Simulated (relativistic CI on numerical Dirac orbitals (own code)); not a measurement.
# Energy levels of Fm⁷⁺

Computed by Dirac-Coulomb-Breit CI, separate exchange-only KLI orbitals for each configuration, model QED, unscaled Slater integrals (own radial code, finite nucleus).

Configuration list (outside the closed core [Xe] 4f14 5d10 6p6): 5f7.6s2, 5f6.6s2.7s, 5f9, 5f8.6s, 5f5.6s2.7s2. Levels of other configurations are missing.

The lowest level is 5f7.6s2 8S°_7/2, with 74 % of that term; Hund's rules for 5f7.6s2 give 8S° with J = 7/2, in agreement.

| No. | Configuration | Term | J | E (eV) | % | Next component (%) | Lifetime (s) |
| --- | --- | --- | --- | --- | --- | --- | --- |
| 1 | 5f7.6s2 | 8S° | 7/2 | 0.0000 | 74 | 21 6P° |  |
| 2 | 5f7.6s2 | 4D° | 7/2 | 3.3173 | 17 | 11 8S° | 6.04e-03 |
| 3 | 5f7.6s2 | 6P° | 5/2 | 4.1828 | 41 | 30 6D° | 3.88e-03 |
| 4 | 5f7.6s2 | 6I° | 7/2 | 4.3730 | 38 | 24 4H° | 9.13e-03 |
| 5 | 5f7.6s2 | 6I° | 9/2 | 4.6106 | 43 | 23 4H° | 3.04e-02 |
| 6 | 5f7.6s2 | 6P° | 3/2 | 4.7007 | 57 | 24 6D° | 2.97e-01 |
| 7 | 5f7.6s2 | 6I° | 17/2 | 4.9607 | 61 | 27 4K° |  |
| 8 | 5f7.6s2 | 6I° | 11/2 | 5.1097 | 64 | 17 4H° | 2.55e-01 |
| 9 | 5f7.6s2 | 6I° | 13/2 | 5.3128 | 68 | 10 4H° | 3.16e+00 |
| 10 | 5f7.6s2 | 6I° | 15/2 | 5.3971 | 75 | 15 4K° | 5.55e-01 |
| 11 | 5f7.6s2 | 6D° | 9/2 | 5.4468 | 40 | 21 6I° | 1.67e-02 |
| 12 | 5f7.6s2 | 6D° | 7/2 | 5.9000 | 27 | 22 4D° | 6.79e-03 |
| 13 | 5f7.6s2 | 4G° | 5/2 | 6.3194 | 21 | 19 4F° | 4.67e-03 |
| 14 | 5f7.6s2 | 6I° | 7/2 | 6.3588 | 25 | 12 6P° | 3.61e-03 |
| 15 | 5f7.6s2 | 6D° | 1/2 | 6.4607 | 89 | 5 4P° | 1.00e-02 |
| 16 | 5f7.6s2 | 6D° | 5/2 | 6.5120 | 30 | 30 6P° | 5.71e-03 |
| 17 | 5f7.6s2 | 6D° | 3/2 | 6.6064 | 51 | 24 6P° | 9.63e-03 |
| 18 | 5f7.6s2 | 6G° | 11/2 | 6.6580 | 32 | 26 6F° | 3.60e-02 |
| 19 | 5f7.6s2 | 6G° | 9/2 | 6.8120 | 21 | 15 6D° | 3.32e-02 |
| 20 | 5f7.6s2 | 4N° | 17/2 | 6.8823 | 31 | 27 2M° | 1.43e-02 |
| 21 | 5f7.6s2 | 6G° | 3/2 | 6.9624 | 34 | 26 4F° | 1.15e-02 |
| 22 | 5f7.6s2 | 4H° | 13/2 | 7.2907 | 22 | 16 6I° | 1.52e-02 |
| 23 | 5f7.6s2 | 4G° | 11/2 | 7.3269 | 24 | 17 2H° | 1.50e-02 |
| 24 | 5f7.6s2 | 6G° | 13/2 | 7.4415 | 42 | 23 6H° | 6.77e-02 |
| 25 | 5f7.6s2 | 4G° | 9/2 | 7.5190 | 23 | 17 6I° | 5.82e-03 |
| 26 | 5f7.6s2 | 6G° | 7/2 | 7.6468 | 25 | 17 2G° | 4.02e-03 |
| 27 | 5f7.6s2 | 4D° | 1/2 | 7.6696 | 48 | 46 6F° | 2.08e-02 |
| 28 | 5f7.6s2 | 6F° | 7/2 | 7.7292 | 23 | 22 4G° | 2.49e-02 |
| 29 | 5f7.6s2 | 4N° | 19/2 | 7.8848 | 48 | 23 4L° | 3.39e-02 |
| 30 | 5f7.6s2 | 4L° | 13/2 | 8.0301 | 34 | 27 4H° | 1.14e-02 |
| 31 | 5f7.6s2 | 4N° | 23/2 | 8.0372 | 60 | 28 2O° |  |
| 32 | 5f7.6s2 | 4I° | 15/2 | 8.1079 | 24 | 15 6H° | 1.34e-02 |
| 33 | 5f7.6s2 | 6G° | 5/2 | 8.1420 | 25 | 24 4G° | 8.83e-03 |
| 34 | 5f7.6s2 | 4K° | 11/2 | 8.2966 | 35 | 19 2I° | 7.72e-03 |
| 35 | 5f7.6s2 | 4G° | 9/2 | 8.3013 | 20 | 19 6G° | 3.08e-02 |
| 36 | 5f7.6s2 | 4L° | 15/2 | 8.3015 | 48 | 15 6H° | 9.22e-03 |
| 37 | 5f7.6s2 | 4N° | 21/2 | 8.3803 | 70 | 12 4M° | 5.35e-01 |
| 38 | 5f7.6s2 | 4H° | 7/2 | 8.4196 | 37 | 16 2G° | 3.66e-03 |
| 39 | 5f7.6s2 | 6F° | 5/2 | 8.4401 | 25 | 18 4F° | 1.46e-02 |
| 40 | 5f7.6s2 | 6F° | 3/2 | 8.5000 | 33 | 31 6G° | 1.08e-02 |
| 41 | 5f7.6s2 | 4H° | 11/2 | 8.5712 | 29 | 25 4G° | 7.88e-03 |
| 42 | 5f7.6s2 | 4H° | 9/2 | 8.6698 | 21 | 18 6H° | 6.42e-03 |
| 43 | 5f7.6s2 | 4N° | 17/2 | 8.6853 | 36 | 28 4L° | 7.07e-03 |
| 44 | 5f7.6s2 | 4F° | 5/2 | 8.6906 | 23 | 23 6H° | 3.44e-03 |
| 45 | 5f7.6s2 | 4H° | 9/2 | 8.7831 | 32 | 20 6F° | 6.60e-03 |
| 46 | 5f7.6s2 | 4D° | 3/2 | 8.8880 | 17 | 17 6F° | 4.81e-03 |
| 47 | 5f7.6s2 | 2F° | 7/2 | 8.9969 | 16 | 14 4F° | 2.93e-03 |
| 48 | 5f7.6s2 | 4H° | 11/2 | 9.0695 | 28 | 22 4G° | 5.86e-03 |
| 49 | 5f7.6s2 | 6G° | 7/2 | 9.0823 | 27 | 19 4G° | 1.32e-02 |
| 50 | 5f7.6s2 | 4I° | 11/2 | 9.1500 | 26 | 18 4H° | 1.79e-02 |
| 51 | 5f7.6s2 | 6H° | 15/2 | 9.1699 | 29 | 19 4L° | 9.16e-03 |
| 52 | 5f7.6s2 | 4D° | 3/2 | 9.1704 | 34 | 19 4S° | 3.06e-03 |
| 53 | 5f7.6s2 | 4L° | 19/2 | 9.2286 | 58 | 31 4N° | 3.05e-02 |
| 54 | 5f7.6s2 | 4H° | 13/2 | 9.3632 | 35 | 31 4I° | 2.26e-02 |
| 55 | 5f7.6s2 | 4D° | 1/2 | 9.3693 | 67 | 25 6F° | 1.73e-02 |
| 56 | 5f7.6s2 | 2H° | 9/2 | 9.4219 | 20 | 19 4I° | 1.09e-02 |
| 57 | 5f7.6s2 | 4I° | 15/2 | 9.4621 | 33 | 32 4K° | 1.48e-02 |
| 58 | 5f7.6s2 | 4I° | 13/2 | 9.4771 | 46 | 17 4H° | 1.08e-02 |
| 59 | 5f7.6s2 | 4L° | 17/2 | 9.5115 | 35 | 29 2L° | 8.38e-03 |
| 60 | 5f7.6s2 | 4G° | 5/2 | 9.5369 | 25 | 22 2F° | 3.89e-03 |
| 61 | 5f7.6s2 | 4G° | 7/2 | 9.5612 | 39 | 14 2F° | 3.67e-03 |
| 62 | 5f7.6s2 | 4H° | 11/2 | 9.5621 | 27 | 17 4I° | 6.80e-03 |
| 63 | 5f7.6s2 | 4G° | 9/2 | 9.6335 | 33 | 18 4I° | 1.35e-02 |
| 64 | 5f7.6s2 | 4G° | 5/2 | 9.7601 | 51 | 12 6F° | 8.93e-03 |
| 65 | 5f7.6s2 | 4K° | 13/2 | 9.7840 | 28 | 24 4L° | 8.78e-03 |
| 66 | 5f7.6s2 | 4K° | 11/2 | 9.8387 | 26 | 13 4G° | 6.50e-03 |
| 67 | 5f7.6s2 | 6H° | 13/2 | 9.8750 | 29 | 16 2I° | 5.19e-03 |
| 68 | 5f7.6s2 | 2Q° | 23/2 | 9.9193 | 63 | 30 4N° | 1.65e-02 |
| 69 | 5f7.6s2 | 4M° | 19/2 | 9.9885 | 32 | 22 2N° | 3.59e-02 |
| 70 | 5f7.6s2 | 4G° | 7/2 | 10.0421 | 25 | 20 4F° | 6.16e-03 |

Energies count from the lowest computed level; ° marks odd parity; lifetimes are radiative, by E1, M1, E2 decay to levels of this space only; some are left blank where a channel outside the calculation adds to the decay or the decay crosses a small, uncertain gap.

The mean weight of the leading LS term, summed over parents, in these 70 levels is 37 %, and that of the leading jj configuration (from the same eigenvectors) 57 %, so jj coupling describes them better and the LS labels are nominal.

At this charge configurations can still be misplaced by up to about 7 % of their energy. Terms inside the open d or f shell come out 10 to 20 % too wide with unscaled integrals. Levels and lines within the n = 5 or 6 shells can be off by up to 10 % or somewhat more, and those that change n by about 2 %, since core polarisation is missing.

LS names give the leading component of a level, which can be under half, so a name can repeat, a term be missing and a line seem to break the LS rules.

The calculation behind this took 1.6 s (wall time) on one thread (processor not recorded).
